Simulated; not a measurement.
I31+, configuration [Ar] 3d4. All-electron calculation, Dirac Kohn-Sham, PBE, spin-unpolarised, spherical densities, finite nucleus; open shells fill j = l - 1/2 first; Fermi nuclear charge, rms radius 4.75 fm. Program: a radial shooting solver on a logarithmic mesh with Libxc functionals.

Unscreened Slater integrals over Kohn-Sham orbitals (cm^-1). Large and small components are both included. Empty in this configuration: 3d5/2.

| integral | value |
|---|---|
| F0(3d3/2,3d3/2) | 770360 |
| F2(3d3/2,3d3/2) | 394010 |
| F0(3d3/2,3p3/2) | 710620 |
| F2(3d3/2,3p3/2) | 340080 |
| G1(3d3/2,3p3/2) | 362900 |
| G3(3d3/2,3p3/2) | 241640 |
| F0(3d3/2,3p1/2) | 724360 |
| G1(3d3/2,3p1/2) | 385480 |
| F0(3d3/2,3s1/2) | 705490 |
| G2(3d3/2,3s1/2) | 279180 |
| F0(3d3/2,3d5/2) | 766030 |
| F2(3d3/2,3d5/2) | 392520 |
| G2(3d3/2,3d5/2) | 389200 |
| G4(3d3/2,3d5/2) | 251050 |
| F0(3p3/2,3p3/2) | 675120 |
| F2(3p3/2,3p3/2) | 339510 |
| F0(3p3/2,3p1/2) | 686110 |
| G2(3p3/2,3p1/2) | 341880 |
| F0(3p3/2,3s1/2) | 670350 |
| G1(3p3/2,3s1/2) | 436910 |
| F0(3p3/2,3d5/2) | 707350 |
| F2(3p3/2,3d5/2) | 340530 |
| G1(3p3/2,3d5/2) | 365920 |
| G3(3p3/2,3d5/2) | 243670 |
| F0(3p1/2,3p1/2) | 697880 |
| F0(3p1/2,3s1/2) | 680850 |
| G1(3p1/2,3s1/2) | 435950 |
| F0(3p1/2,3d5/2) | 720870 |
| G3(3p1/2,3d5/2) | 254220 |
| F0(3s1/2,3s1/2) | 667030 |
| F0(3s1/2,3d5/2) | 702380 |
| G2(3s1/2,3d5/2) | 281230 |
| F0(3d5/2,3d5/2) | 761790 |
| F2(3d5/2,3d5/2) | 391150 |
| F4(3d5/2,3d5/2) | 252360 |

Timing: the calculation behind this took 0.07 s on one thread (processor not recorded).
